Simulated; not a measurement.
Consider the substitution at a C–C bond: `CC[O][GeH3]` + `C[Se]C=N` → `C/N=C\[Se]C` + `C[O][GeH3]`.

Gas-phase electronic energies from the program, PBE0-D4/def2-TZVP geometries. CBS: MP2 limit from def2 TZ/QZ plus the TZ coupled-cluster correction, frozen cores. DFT in def2-TZVPP. B3LYP here is the variant with VWN-RPA as its local correlation; programs differ in this. For Ge, Se outer-core shells are correlated without core-valence functions, which leaves a few kJ/mol of doubt a bond. Scalar relativity is left out up to krypton. One conformer a species, not always the lowest.

```tsv
level	ΔE (kcal/mol)	difference from CCSD(T)/CBS
PBE-D4	4.0	-1.4
r2SCAN-D4	4.6	-0.8
PBE0-D4	5.0	-0.4
B3LYP-D4	4.6	-0.8
ωB97X-V	5.8	0.4
ωB97M-V	6.1	0.7
B2PLYP	5.1	-0.3
PBE	4.4	-1.0
r2SCAN	4.7	-0.7
PBE0	5.3	-0.1
B3LYP	5.2	-0.2
HF/def2-TZVPP	7.3	1.9
MP2/def2-TZVPP	4.9	-0.5
SCS-MP2/def2-TZVPP	5.2	-0.2
CCSD/def2-TZVPP	6.1	0.7
CCSD(T)/def2-TZVPP	5.4	0.0
HF/def2-QZVPP	7.3	1.9
MP2/def2-QZVPP	4.9	-0.5
SCS-MP2/def2-QZVPP	5.3	-0.1
HF/CBS(def2)	7.3	1.9
MP2/CBS(def2)	4.9	-0.5
CCSD/CBS(def2)	6.1	0.7
CCSD(T)/CBS	5.4	0
```

Largest T1 diagnostic among the species: 0.012.

From PBE to PBE0 (25 % exact exchange), in def2-TZVPP and without D4, ΔE moves by +0.9 kcal/mol. In def2-TZVPP, CCSD(T) changes the Hartree–Fock value by −1.9 kcal/mol (the triples alone add −0.6 kcal/mol) and MP2 changes it by −2.4 kcal/mol.

CCSD(T)/CBS has its own doubt, a few kJ/mol and more with outer-core shells, so smaller differences from it don't rank the levels.

Wall times of runs on species here (9 to 12 atoms): PBE-D4/def2-TZVPP single point (4 runs), 1.2 to 2.8 s each; r2SCAN-D4/def2-TZVPP single point (4 runs), 1.9 to 6 s each; MP2/def2-QZVPP single point (4 runs), 13 to 29 s each; CCSD(T)/def2-TZVPP single point (4 runs), 28 s to 4.1 min each. They ran on 2 to 4 threads of various AMD EPYC and Arm Neoverse processors (where recorded). Some hosts were shared with other jobs. The program was a development build.
